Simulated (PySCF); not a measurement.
FH7OSi3, SMILES O[SiH2][Si@H](F)[SiH3]. Heavy atoms are numbered as in [OH:1][SiH2:2][Si@H:3]([F:4])[SiH3:5]. Hydrogens are named by the atom that carries them.

Coordinates come from a PBE0-D3(BJ)/def2-SVP optimisation. The structure was generated by enumeration; whether it is a known compound was not checked. The values are those of a single conformer.

The numbers are results of PBE0/def2-TZVP (PySCF), not measurements.

ESP charges are fitted to the potential on shells at 1.4 to 2.0 van der Waals radii. Atomic charges (e), one atom of each kind:

```tsv
atom	ESP fit	Löwdin	meta-Löwdin	IAO	Mulliken
O1 (OH)	-0.66	-0.15	-0.76	-0.80	-0.53
Si2 (SiH2)	0.30	0.05	0.61	0.71	?
Si3 (SiH)	0.46	0.02	0.60	0.67	?
F4	-0.29	-0.04	-0.51	-0.55	-0.33
Si5 (SiH3)	0.02	0.11	0.19	0.27	?
H on O1	0.45	0.18	0.35	0.37	0.32
H on Si2	-0.07	-0.04	-0.10	-0.14	?
H on Si3	-0.09	-0.03	-0.09	-0.12	-0.03
H on Si5	-0.01	-0.03	-0.07	-0.09	0.00
```

Fill in the missing entries. (The exact figures need the calculation; the answer reports its results.)


- Si2 (SiH2), Mulliken: 0.24
- Si3 (SiH), Mulliken: 0.41
- Si5 (SiH3), Mulliken: -0.01
- H on Si2, Mulliken: -0.03

Give the Mayer and Wiberg (Löwdin basis) orders of the bonds. (The exact figures need the calculation; the answer reports its results.)


```tsv
bond	Mayer	Wiberg
O1–Si2	1.16	1.67
Si2–Si3	0.93	1.07
Si3–F4	1.05	1.66
Si3–Si5	0.95	1.13
```
